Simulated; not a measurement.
Reactions of CH8AlNSi (`C[NH][AlH][SiH3]`).

Calculated with an electronic-structure code (gas phase, PBE0-D4/def2-TZVP geometries, no zero-point term in ΔE). CBS: MP2 limit from def2 TZ/QZ plus the TZ coupled-cluster correction, frozen cores. This one scheme is used for every species. For Ga outer-core shells are correlated without core-valence functions, which leaves a few kJ/mol of doubt a bond. Scalar relativity is left out up to krypton. Each species was taken in one conformer, which may not be the lowest.

**Question.** Order these by ΔE at CCSD(T)/CBS, lowest first. (Best estimate.)
A. `C[NH][AlH][SiH3]` → `[CH3][Al]([NH2])[SiH3]`
B. `C[NH][AlH][SiH3]` → `NC[SiH2][AlH2]`
C. `C[NH][AlH][SiH3]` → `N[SiH2][CH2][AlH2]`
D. `C[NH][AlH][SiH3]` + `PS` → `[SiH3]P` + `C[NH][AlH][SH]`
E. `C[NH][AlH][SiH3]` + `[Cl][GaH][Cl]` → `[SiH3][Ga]([Cl])[Cl]` + `C[NH][AlH2]`
F. `C[NH][AlH][SiH3]` + H–F → `C[NH][AlH][F]` + SiH₄
G. `C[NH][AlH][SiH3]` + `O[SiH3]` → `[SiH3][O][AlH][SiH3]` + CH₃NH₂
H. `C[NH][AlH][SiH3]` + H₂ → `[AlH2][SiH3]` + CH₃NH₂

**Answer.** F (-43.0 kcal/mol), D (-29.5 kcal/mol), A (-20.9 kcal/mol), G (-15.1 kcal/mol), C (-8.5 kcal/mol), E (-5.1 kcal/mol), H (+20.6 kcal/mol), B (+29.7 kcal/mol).

Largest T1 diagnostic: 0.013, for `C[NH][AlH][SiH3]`.

Wall times of runs on species here: PBE0-D4/def2-TZVP vibrational analysis (16 runs), 0.15 s to 5.3 min each. They ran on 2 to 4 threads of various AMD EPYC, Arm Neoverse and Intel Xeon processors (where recorded), plus one NVIDIA H100 GPU for one of the runs. Some shared hosts and GPUs; development build.
